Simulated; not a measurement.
Consider the substitution at a C–B bond: `OC(F)B([SiH3])Cl` + `O[SiH2]F` → `OC(F)O[SiH2]F` + `[SiH3]BCl`.

Calculated with an electronic-structure code (gas phase, PBE0-D4/def2-TZVP geometries, no zero-point term in ΔE). CCSD(T)/CBS is the MP2 limit (def2-TZVPP, def2-QZVPP) plus CCSD(T) − MP2 in def2-TZVPP, frozen cores. This one scheme is used for every species. Functionals use def2-TZVPP. B3LYP here is the variant with VWN-RPA as its local correlation; programs differ in this. One conformer a species, not always the lowest.

```csv
level,ΔE (kcal/mol),difference from CCSD(T)/CBS
PBE-D4,5.3,0.5
r2SCAN-D4,3.5,-1.3
PBE0-D4,3.9,-0.9
B3LYP-D4,4.2,-0.6
ωB97X-V,3.0,-1.8
ωB97M-V,3.7,-1.1
B2PLYP,3.7,-1.1
PBE,4.7,-0.1
r2SCAN,3.4,-1.4
PBE0,3.4,-1.4
B3LYP,3.4,-1.4
HF/def2-TZVPP,-1.0,-5.8
MP2/def2-TZVPP,4.6,-0.2
SCS-MP2/def2-TZVPP,3.7,-1.1
CCSD/def2-TZVPP,3.2,-1.6
CCSD(T)/def2-TZVPP,3.6,-1.2
HF/def2-QZVPP,-1.1,-5.9
MP2/def2-QZVPP,5.2,0.4
SCS-MP2/def2-QZVPP,4.4,-0.4
HF/CBS(def2),-1.1,-5.9
MP2/CBS(def2),5.7,0.9
CCSD/CBS(def2),4.4,-0.4
CCSD(T)/CBS,4.8,0
```

Largest T1 diagnostic among the species: 0.014.

In def2-TZVPP, CCSD(T) changes the Hartree–Fock value by +4.6 kcal/mol (the triples alone add +0.4 kcal/mol) and MP2 changes it by +5.6 kcal/mol. From PBE to PBE0 (25 % exact exchange), in def2-TZVPP and without D4, ΔE moves by −1.3 kcal/mol.

CCSD(T)/CBS has its own doubt, a few kJ/mol and more with outer-core shells, so smaller differences from it don't rank the levels.

Wall-clock times of runs on species here (6 to 11 atoms): PBE-D4/def2-TZVPP single point (4 runs), 1.5 to 3.8 s each on 2 to 4 threads; CCSD(T)/def2-TZVPP single point (4 runs), 2.2 s to 6.3 min each on 2 to 4 threads, plus one NVIDIA H100 GPU for one of the runs. They ran on various AMD EPYC, Arm Neoverse and Intel Xeon processors (where recorded). Some hosts and some GPUs were shared, so the times are rough. The program was a development build.
